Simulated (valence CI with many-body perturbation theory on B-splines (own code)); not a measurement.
Forbidden lines of Mc LXV

Computed by configuration interaction combined with many-body perturbation theory (CI+MBPT): five valence electrons over a frozen Dirac-Fock core [Kr] 4d10, radial functions for each j: 7 s, 7 p, 7 d, 7 f, 4 g, 2 h, with the one-electron correlation potential Σ1, the two-electron term Σ2, the three-electron term Σ3, Breit, model QED; selected CI, second order for the rest, scaled by the run's own slope (own B-spline code, finite nucleus).

No measured spectrum was set against this ion. As an estimate, large intervals hold to a few tenths of a per cent, small ones and those within an open d or f shell to about a per cent. Among the levels kept, up to 970 cm⁻¹ of a level comes from second order outside the variational space, and about a tenth of that is noise between levels of different J, which matters for small intervals. Only levels of the ground parity were solved; by the run's estimate the other parity begins above the list, which can be wrong where configurations are misplaced. The start configuration was taken from a lighter ion of the sequence.

Lines 1 to 50 of 120 in falling wavelength, among levels below 248.81 eV, chosen from the decays that carry over 1 % of a level's rate. Wavelengths and rates use the calculated energies. Electric multipoles are in the length gauge, E1 and E2 with the static RPA response of the core. Weak lines are less certain than strong ones. Lines between different terms over intervals too small for the method are left out, as are lines whose strength nearly cancels. Branching is blank where the lifetime is uncertain.

Levels are named by their leading jj configuration (3d3/2^4 stands for four electrons in 3d with j = 3/2), which in mixed levels can hold well under half, so a name can repeat and another be missing. Letters in brackets count levels of one name in rising energy.

| λ vac (nm) | Upper | Lower | Type | A (s⁻¹) | Branch % |
| --- | --- | --- | --- | --- | --- |
| 767.5 | (4f5/2^4 4f7/2) J=11/2 [a] | (4f5/2^4 4f7/2) J=9/2 [a] | M1 | 2.58e+01 | 100.0 |
| 433.2 | (4f5/2^4 4f7/2) J=1/2 | (4f5/2^4 4f7/2) J=3/2 [a] | M1 | 4.60e+02 | 67.2 |
| 367.9 | (4f5/2^4 4f7/2) J=9/2 [b] | (4f5/2^4 4f7/2) J=7/2 [b] | M1 | 2.57e+02 | 4.7 |
| 290.5 | (4f5/2^4 4f7/2) J=11/2 [b] | (4f5/2^4 4f7/2) J=9/2 [b] | M1 | 3.17e+02 |  |
| 282.5 | (4f5/2^3 4f7/2^2) J=21/2 | (4f5/2^3 4f7/2^2) J=17/2 [a] | E2 | 6.18e-08 |  |
| 270.3 | (4f5/2^4 4f7/2) J=13/2 | (4f5/2^4 4f7/2) J=15/2 | M1 | 3.72e+02 | 99.1 |
| 262.8 | (4f5/2^3 4f7/2^2) J=19/2 | (4f5/2^3 4f7/2^2) J=17/2 [a] | M1 | 6.31e+02 | 91.4 |
| 221.0 | (4f5/2^3 4f7/2^2) J=17/2 [b] | (4f5/2^3 4f7/2^2) J=17/2 [a] | M1 | 2.26e+01 | 1.5 |
| 165.9 | (4f5/2^4 4f7/2) J=9/2 [b] | (4f5/2^4 4f7/2) J=11/2 [a] | M1 | 7.16e+02 | 13.0 |
| 153.5 | (4f5/2^4 4f7/2) J=9/2 [a] | (4f5/2^4 4f7/2) J=7/2 [a] | M1 | 4.20e+03 | 96.8 |
| 136.4 | (4f5/2^4 4f7/2) J=9/2 [b] | (4f5/2^4 4f7/2) J=9/2 [a] | M1 | 8.63e+02 | 15.7 |
| 114.1 | (4f5/2^4 4f7/2) J=11/2 [b] | (4f5/2^4 4f7/2) J=13/2 | M1 | 2.28e+03 |  |
| 113.6 | (4f5/2^3 4f7/2^2) J=5/2 [c] | (4f5/2^3 4f7/2^2) J=3/2 [a] | M1 | 5.71e+03 | 1.0 |
| 105.6 | (4f5/2^4 4f7/2) J=11/2 [b] | (4f5/2^4 4f7/2) J=11/2 [a] | M1 | 1.05e+03 |  |
| 103.5 | (4f5/2^4 4f7/2) J=7/2 [b] | (4f5/2^4 4f7/2) J=5/2 [a] | M1 | 1.02e+04 | 24.6 |
| 92.83 | (4f5/2^4 4f7/2) J=11/2 [b] | (4f5/2^4 4f7/2) J=9/2 [a] | M1 | 2.96e+02 |  |
| 89.86 | (4f5/2^4 4f7/2) J=7/2 [b] | (4f5/2^4 4f7/2) J=7/2 [a] | M1 | 5.92e+03 | 14.2 |
| 75.52 | (4f5/2^4 4f7/2) J=3/2 [b] | (4f5/2^4 4f7/2) J=1/2 | M1 | 4.59e+02 | 2.0 |
| 75.50 | (4f5/2^4 4f7/2) J=5/2 [b] | (4f5/2^4 4f7/2) J=3/2 [a] | M1 | 5.23e+03 | 4.5 |
| 72.22 | (4f5/2^4 4f7/2) J=9/2 [b] | (4f5/2^4 4f7/2) J=7/2 [a] | M1 | 3.66e+03 | 66.4 |
| 70.62 | (4f5/2^4 4f7/2) J=5/2 [b] | (4f5/2^4 4f7/2) J=5/2 [a] | M1 | 5.34e+03 | 4.6 |
| 69.86 | (4f5/2^4 4f7/2) J=7/2 [c] | (4f5/2^4 4f7/2) J=5/2 [b] | M1 | 4.89e+03 | 9.6 |
| 64.31 | (4f5/2^4 4f7/2) J=3/2 [b] | (4f5/2^4 4f7/2) J=3/2 [a] | M1 | 1.04e+03 | 4.6 |
| 63.99 | (4f5/2^4 4f7/2) J=5/2 [b] | (4f5/2^4 4f7/2) J=7/2 [a] | M1 | 4.37e+03 | 3.8 |
| 62.13 | (4f5/2^4 4f7/2) J=7/2 [c] | (4f5/2^4 4f7/2) J=9/2 [b] | M1 | 2.41e+03 | 4.7 |
| 60.73 | (4f5/2^4 4f7/2) J=3/2 [b] | (4f5/2^4 4f7/2) J=5/2 [a] | M1 | 1.10e+03 | 4.9 |
| 53.16 | (4f5/2^4 4f7/2) J=7/2 [c] | (4f5/2^4 4f7/2) J=7/2 [b] | M1 | 1.10e+03 | 2.2 |
| 42.69 | (4f5/2^4 4f7/2) J=7/2 [c] | (4f5/2^4 4f7/2) J=9/2 [a] | M1 | 4.64e+03 | 9.2 |
| 38.70 | (4f5/2^3 4f7/2^2) J=13/2 [a] | (4f5/2^4 4f7/2) J=11/2 [b] | M1 | 2.30e+04 | 1.8 |
| 36.30 | (4f5/2^3 4f7/2^2) J=7/2 [a] | (4f5/2^4 4f7/2) J=9/2 [b] | M1 | 3.39e+04 | 1.4 |
| 35.12 | (4f5/2^4 4f7/2) J=7/2 [c] | (4f5/2^4 4f7/2) J=5/2 [a] | M1 | 2.12e+03 | 4.2 |
| 35.09 | (4f5/2^3 4f7/2^2) J=11/2 [a] | (4f5/2^4 4f7/2) J=9/2 [b] | M1 | 5.93e+04 | 4.0 |
| 34.66 | (4f5/2^3 4f7/2^2) J=9/2 [b] | (4f5/2^4 4f7/2) J=11/2 [b] | M1 | 5.11e+04 | 4.4 |
| 34.64 | (4f5/2^3 4f7/2^2) J=5/2 [b] | (4f5/2^4 4f7/2) J=5/2 [b] | M1 | 9.00e+04 | 4.8 |
| 34.20 | (4f5/2^3 4f7/2^2) J=3/2 [b] | (4f5/2^4 4f7/2) J=3/2 [b] | M1 | 1.34e+05 | 14.3 |
| 33.40 | (4f5/2^4 4f7/2) J=7/2 [c] | (4f5/2^4 4f7/2) J=7/2 [a] | M1 | 1.54e+03 | 3.0 |
| 33.04 | (4f5/2^3 4f7/2^2) J=7/2 [a] | (4f5/2^4 4f7/2) J=7/2 [b] | M1 | 1.79e+05 | 7.6 |
| 31.70 | (4f5/2^3 4f7/2^2) J=3/2 [b] | (4f5/2^4 4f7/2) J=5/2 [b] | M1 | 1.51e+05 | 16.2 |
| 31.19 | (4f5/2^3 4f7/2^2) J=7/2 [b] | (4f5/2^4 4f7/2) J=9/2 [b] | M1 | 2.27e+04 | 2.2 |
| 30.96 | (4f5/2^3 4f7/2^2) J=9/2 [b] | (4f5/2^4 4f7/2) J=9/2 [b] | M1 | 3.59e+05 | 31.1 |
| 30.74 | (4f5/2^3 4f7/2^2) J=9/2 [a] | (4f5/2^4 4f7/2) J=9/2 [a] | M1 | 2.00e+05 | 7.1 |
| 30.58 | (4f5/2^3 4f7/2^2) J=9/2 [d] | (4f5/2^4 4f7/2) J=11/2 [b] | M1 | 9.00e+04 | 7.6 |
| 30.44 | (4f5/2^3 4f7/2^2) J=11/2 [c] | (4f5/2^4 4f7/2) J=11/2 [b] | M1 | 7.05e+05 | 61.9 |
| 30.43 | (4f5/2^3 4f7/2^2) J=15/2 [a] | (4f5/2^4 4f7/2) J=13/2 | M1 | 1.60e+05 | 11.3 |
| 29.97 | (4f5/2^3 4f7/2^2) J=5/2 [b] | (4f5/2^4 4f7/2) J=7/2 [b] | M1 | 1.85e+05 | 9.8 |
| 29.60 | (4f5/2^3 4f7/2^2) J=9/2 [c] | (4f5/2^4 4f7/2) J=9/2 [b] | M1 | 3.20e+04 | 4.0 |
| 29.57 | (4f5/2^3 4f7/2^2) J=11/2 [a] | (4f5/2^4 4f7/2) J=13/2 | M1 | 2.22e+04 | 1.5 |
| 29.33 | (4f5/2^3 4f7/2^2) J=11/2 [b] | (4f5/2^4 4f7/2) J=9/2 [b] | M1 | 2.24e+04 |  |
| 28.96 | (4f5/2^3 4f7/2^2) J=11/2 [a] | (4f5/2^4 4f7/2) J=11/2 [a] | M1 | 5.24e+05 | 35.7 |
| 28.90 | (4f5/2^3 4f7/2^2) J=13/2 [a] | (4f5/2^4 4f7/2) J=13/2 | M1 | 8.12e+05 | 62.2 |

Run time: the run behind this took 4.2 min of wall time on one thread of Intel Xeon at 2.3 GHz. The host was shared with other jobs.
